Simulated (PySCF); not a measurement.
Job file and geometry (Å, from GFN2-xTB) of an NMR shielding run on SMILES O1C[C@H](OCC)OB(Cl)B1, C4H9B2ClO3, GIAO PBE0/pcSseg-1 NMR shielding, non-relativistic, gas phase (PySCF 2.14.0, density-fitted response routines); density fitting, a coarse starting grid and PySCF grid level 2 are the driver's defaults:

```
$ OMP_NUM_THREADS=1 python probes_run.py task.json out

{"job": {"kind": "nmr", "xc": "PBE0", "basis": "pcSseg-1"}, "charge": 0, "multiplicity": 1}
C     -2.721250     0.339486    -0.889547
C     -1.908118    -0.829192    -0.343594
O     -0.951389    -0.434673     0.640014
C      0.210952     0.133253     0.146975
C      1.031001     0.588647     1.360511
O      2.301820     1.088267     1.009975
B      3.024990     0.533952     0.028825
B      2.257004    -0.746004    -0.774570
Cl     2.896874    -2.026995    -1.746101
O      0.912719    -0.809919    -0.636825
H     -2.100688     1.016788    -1.471297
H     -3.171838     0.893976    -0.070365
H     -3.508805    -0.040847    -1.533526
H     -2.559931    -1.526421     0.186515
H     -1.401568    -1.361154    -1.155382
H     -0.000720     1.002386    -0.505415
H      0.487010     1.381090     1.880520
H      1.141811    -0.268528     2.034254
H      4.050321     1.075139    -0.153268
```

Q: Write the output of this run.

A: 
```
coarse grid: 16984 points
cycle   1  E = -892.5675839509  dE =  1.553e+00  |g| = 9.057e-01  |ddm| = 3.840e+00
cycle   2  E = -892.3681595497  dE =  1.994e-01  |g| = 1.394e+00  |ddm| = 1.532e+00
cycle   3  E = -892.7123930648  dE = -3.442e-01  |g| = 1.422e-01  |ddm| = 1.016e+00
cycle   4  E = -892.7160049295  dE = -3.612e-03  |g| = 6.067e-02  |ddm| = 1.443e-01
cycle   5  E = -892.7166543600  dE = -6.494e-04  |g| = 1.685e-02  |ddm| = 5.022e-02
cycle   6  E = -892.7167018321  dE = -4.747e-05  |g| = 5.042e-03  |ddm| = 1.586e-02
cycle   7  E = -892.7167066644  dE = -4.832e-06  |g| = 1.043e-03  |ddm| = 4.223e-03
final grid: 160968 points
cycle   8  E = -892.8046045620  dE = -4.517e-05  |g| = 1.553e-02  |ddm| = 2.915e-02
cycle   9  E = -892.8045491796  dE =  5.538e-05  |g| = 2.367e-02  |ddm| = 2.228e-02
cycle  10  E = -892.8046476275  dE = -9.845e-05  |g| = 1.758e-03  |ddm| = 1.425e-02
cycle  11  E = -892.8046482621  dE = -6.346e-07  |g| = 4.138e-04  |ddm| = 1.619e-03
cycle  12  E = -892.8046482891  dE = -2.701e-08  |g| = 1.625e-04  |ddm| = 3.734e-04
cycle  13  E = -892.8046482937  dE = -4.590e-09  |g| = 3.426e-05  |ddm| = 1.410e-04
cycle  14  E = -892.8046482939  dE = -2.269e-10  |g| = 7.593e-06  |ddm| = 3.509e-05
converged SCF energy = -892.8046482939

GIAO shielding tensors (ppm)
atom      isotropic    diamagn.    paramagn.     s11        s22        s33       span
  0 C      173.366     248.549     -75.183    153.404    179.083    187.611     34.207
  1 C      123.896     244.038    -120.142     86.290    115.090    170.308     84.018
  2 O      247.083     399.790    -152.707    207.848    250.096    283.305     75.457
  3 C       89.992     245.594    -155.602     65.639     96.402    107.934     42.295
  4 C      114.641     249.293    -134.652     96.060    101.262    146.601     50.541
  5 O       98.264     390.268    -292.003   -153.953     88.232    360.513    514.466
  6 B       52.193     196.192    -143.999      7.949     41.900    106.731     98.783
  7 B       61.164     195.557    -134.393     35.935     52.632     94.923     58.988
  8 Cl     760.313    1148.698    -388.385    460.671    888.152    932.118    471.446
  9 O       81.145     399.950    -318.805   -109.702     87.567    265.570    375.273
 10 H       30.082      31.248      -1.166     25.371     30.272     34.603      9.232
 11 H       30.539      29.417       1.122     26.610     28.279     36.727     10.117
 12 H       30.827      27.396       3.431     26.722     27.677     38.084     11.362
 13 H       27.792      29.509      -1.717     22.297     27.672     33.406     11.110
 14 H       27.132      30.989      -3.857     21.477     28.933     30.984      9.507
 15 H       26.096      33.754      -7.658     22.825     26.480     28.983      6.158
 16 H       27.267      30.575      -3.308     22.993     28.357     30.452      7.460
 17 H       27.722      31.002      -3.280     24.089     28.321     30.755      6.666
 18 H       26.423      28.513      -2.089     25.133     26.539     27.597      2.464
```

Size and cost of the density-fitted run: 222 basis functions, 32 s wall time on 1 thread of an AMD EPYC 9B45, shared host; peak memory 1 GiB.
